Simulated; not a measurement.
Bond length: PBE against B3LYP (VWN5) for 18 species with C–C bonds (Å; each level at its own relaxed geometries; where no basis is named, def2-TZVP; DFT functionals carry a dispersion term only where D3 is named).

| species | quantity | PBE | B3LYP (VWN5) | PBE − B3LYP (VWN5) |
|---|---|---|---|---|
| C2H6Cl2Si (SMILES [SiH3][C@@H](Cl)CCl), singlet | mean C–C bond | 1.521 | 1.520 | +0.001 |
| C2H5FSi2 (SMILES FC1=C([SiH3])[SiH2]1), singlet | mean C–C bond | 1.337 | 1.327 | +0.010 |
| C2H3FSi, bonds 1 C–C, 3 C–H, 1 C–Si, 1 F–Si (Cs), singlet | mean C–C bond | 1.347 | 1.339 | +0.008 |
| C2H10OSi2 (SMILES C[C@@H]([SiH3])[SiH2]O), singlet | mean C–C bond | 1.546 | 1.548 | -0.002 |
| C3H10Si (SMILES CC[SiH2]C), singlet | mean C–C bond | 1.536 | 1.536 | 0.000 |
| C2H5AlO (SMILES C=C[O][AlH2]), singlet | mean C–C bond | 1.337 | 1.328 | +0.009 |
| C2H6Al2 (SMILES C=[C]([AlH2])[AlH2]), singlet | mean C–C bond | 1.359 | 1.351 | +0.008 |
| C2H6Si (SMILES C=C[SiH3]), singlet | mean C–C bond | 1.340 | 1.332 | +0.008 |
| GeH3(iBu) (SMILES CC(C)[CH2][GeH3]), singlet | mean C–C bond | 1.535 | 1.534 | 0.000 |
| C2H5FSi (SMILES C=C(F)[SiH3]), singlet | mean C–C bond | 1.334 | 1.325 | +0.009 |
| C3H7Al (SMILES C=[CH][AlH][CH3]), singlet | mean C–C bond | 1.346 | 1.338 | +0.008 |
| C2H9FSi2 (SMILES CC[Si@@H](F)[SiH3]), singlet | mean C–C bond | 1.536 | 1.536 | 0.000 |
| C2H6AlN, C=C[NH][AlH2] (Cs), singlet | mean C–C bond | 1.345 | 1.335 | +0.009 |
| C2H5NSi (SMILES N[SiH]1C=C1), singlet | mean C–C bond | 1.356 | 1.348 | +0.008 |
| C2H6OSi2 (SMILES C1=C[SiH2][SiH2]O1), singlet | mean C–C bond | 1.352 | 1.342 | +0.010 |
| C2H8Ge2 (SMILES C=[CH][GeH2][GeH3]), singlet | mean C–C bond | 1.338 | 1.330 | +0.008 |
| C2H4AlN, bonds 2 Al–C, 1 Al–H, 1 Al–N, 1 C–C, 3 C–H, 1 C–N (Cs), singlet | mean C–C bond | 1.535 | 1.537 | -0.001 |
| C3H10Ga2 (SMILES CC[CH]([GaH2])[GaH2]), singlet | mean C–C bond | 1.535 | 1.535 | -0.001 |

Over these rows PBE lies above B3LYP (VWN5) in 12 and below it in 3. Mean signed difference +0.005 Å (median +0.008), mean absolute 0.006 Å. Range: -0.002 (C2H10OSi2 (SMILES C[C@@H]([SiH3])[SiH2]O), singlet) to +0.010 (C2H5FSi2 (SMILES FC1=C([SiH3])[SiH2]1), singlet); nearest: C3H10Si (SMILES CC[SiH2]C), singlet; GeH3(iBu) (SMILES CC(C)[CH2][GeH3]), singlet; C2H9FSi2 (SMILES CC[Si@@H](F)[SiH3]), singlet.

B3LYP (VWN5) is itself an approximate functional, so these are differences between two approximations. How the rows were picked: each rests on the lowest structure that B3LYP (VWN5) found for a species, here main-group singlets alone whose bonds of this kind lie within 0.06 Å of each other, and only if it has the bonds drawn (isomer and cluster sets apart). 20 such values of this class stand on points that pass the checks (modes over 15 cm⁻¹, clear bonding, no singlet with degenerate open orbitals and, where defined, T1 under 0.022 for singlets or 0.03 for open shells and <S²> within 0.1 of the pure value); species with a large T1 in CCSD(T) are not taken. For 19 of them PBE reaches like points (same bonds, angles within 12°, torsions within 30°, angle sums at three-coordinate atoms within 8°) that pass too; the other 1 are left out, so the spread may be understated. These 18, one a species, are a random draw from those not tabulated elsewhere. Differences are taken before rounding.

C2H5AlO (SMILES C=C[O][AlH2]), singlet, C2H6Al2 (SMILES C=[C]([AlH2])[AlH2]), singlet, C3H7Al (SMILES C=[CH][AlH][CH3]), singlet, C3H10Ga2 (SMILES CC[CH]([GaH2])[GaH2]), singlet: The multiplicity was held at 1; other spin states were not compared, and one may lie lower.
